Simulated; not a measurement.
Results of a calculation; reference values are marked as such.
Q: The table gives one normalised radial function P(r) = r R(r) of Np9+ in [Hg] 5f1 6p3 (r in bohr). Code: a radial shooting solver on a logarithmic mesh with Libxc functionals. Model: scalar-relativistic Kohn-Sham, PBEsol, spin-polarised, spherical densities, finite nucleus; open shells are filled with parallel spins first (spin-orbit coupling, left out, can overturn this in heavy ions); Fermi nuclear charge, rms radius 5.7436 fm.

| r | P |
|---|---|
| 0.001967 | 0.0000 |
| 0.002624 | 0.0000 |
| 0.0035 | 0.0000 |
| 0.004668 | 0.0000 |
| 0.006225 | 0.0000 |
| 0.008303 | 0.0001 |
| 0.01107 | 0.0002 |
| 0.01477 | 0.0006 |
| 0.0197 | 0.0018 |
| 0.02628 | 0.0047 |
| 0.03505 | 0.0119 |
| 0.04674 | 0.0290 |
| 0.06234 | 0.0657 |
| 0.08315 | 0.1361 |
| 0.1109 | 0.2519 |
| 0.1479 | 0.4028 |
| 0.1973 | 0.5303 |
| 0.2631 | 0.5255 |
| 0.3509 | 0.2872 |
| 0.4681 | -0.1760 |
| 0.6243 | -0.6961 |
| 0.8327 | -1.0219 |
| 1.111 | -1.0008 |
| 1.481 | -0.7005 |
| 1.976 | -0.3395 |
| 2.635 | -0.1029 |
| 3.514 | -0.0165 |
| 4.687 | -0.0011 |

Which n and l does it have? It may be an empty orbital.

A: n = 5, l = 3: the number of nodes gives n - l - 1 = 1, the rise at small r (about r^(l+1), flatter next to the nucleus through relativity) gives l, and the extent must fit the shell. The curve is that of 5f down; the table hardly tells the two spins apart. 5f down (empty): eigenvalue -119.52 eV, 1 radial node at r = 0.424 bohr, <r> = 1.10 bohr, 90 % of the charge inside 1.64 bohr.

Time and hardware: the calculation behind this took 0.29 s of wall time on one thread (processor not recorded).
